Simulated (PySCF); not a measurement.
**Finite-field polarisability of Rn²⁺ (radon, charge +2)**

[Xe] 4f14 5d10 6s2 6p4, high-spin 3P determinant. Computed with PySCF 2.14 in aug-cc-pVDZ-PP with ECP60MDF, with scalar relativity through the core potential. Frozen: 5s2 5p6 5d10. Energy changes in a uniform field (μhartree):

```
axis  F (au)        HF       MP2      CCSD   CCSD(T)
   x  0.0037  -102.452  -102.128  -102.089  -102.140
   x  0.0074  -409.829  -408.537  -408.381  -408.584
   y  0.0035   -98.590   -99.188   -99.491   -99.552
   y   0.007  -394.404  -396.801  -398.016  -398.258
```

By symmetry the remaining axis equals x.

**Question.** Derive α along x at CCSD(T) from the two fields.

**Answer.** With ΔE = −αF²/2 − γF⁴/24, α = −(16 ΔE(F) − ΔE(2F))/(6F²) = 14.92 bohr³.

**Question.** And the mean polarisability at each level?

**Answer.** The components xx, yy, zz at CCSD(T) are 14.92, 16.25, 14.92, the third axis being equal by symmetry to one of the two computed. Means: HF 15.34, MP2 15.34, CCSD 15.36, CCSD(T) 15.37 bohr³.

Spin-orbit coupling is strong in this species (close to jj coupling), so the high-spin LS determinant is a model state, not a physical level.

A double-zeta set is small for polarisabilities.
